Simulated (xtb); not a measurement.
Cl2Ge (SMILES [Cl][Ge][Cl]), singlet, at a GFN2-xTB geometry, atoms displaced at random by about 0.06 Å a coordinate; GFN2-xTB (xtb).

This input is right and runs as meant.

Input for xtb:
```
$ xtb mol.xyz --gfn 2 --chrg 0 --uhf 0 --opt --json

# file mol.xyz
3

Ge     0.06709666    -0.00032760     0.73910002
Cl     1.01760080     1.31851443    -0.71319035
Cl    -0.96167744    -1.27987666    -0.65536563
```

It converges to -11.16815 Eh.

Edit:
```diff
-$ xtb mol.xyz --gfn 2 --chrg 0 --uhf 0 --opt --json
+$ xtb mol.xyz --gfn 3 --chrg 0 --uhf 0 --opt --json
```

Problem. Predict the outcome of the edited job.

Solution. --gfn 3 names no method. The program accepts it and gives the same energy as the correct input, -11.16815 Eh, so here the slip does no harm.

Edit:
```diff
-$ xtb mol.xyz --gfn 2 --chrg 0 --uhf 0 --opt --json
+$ xtb mol.xyz --gfn 2 --chrg 0 --uhf 0 --opt --cycles 2 --json
```

Problem. What does the program do after this edit?

Solution. --cycles 2 stops the optimiser early. The run doesn't converge: `*** FAILED TO CONVERGE GEOMETRY OPTIMIZATION IN 2 ITERATIONS ***`.

Edit:
```diff
-$ xtb mol.xyz --gfn 2 --chrg 0 --uhf 0 --opt --json
+$ xtb mol.xyz --gfn 2 --chrg 0 --uhf 0 --opt --optimise --json
```

Problem. What happens when this is run?

Solution. An option is misspelt. The program ignores the option; the run is otherwise unchanged.
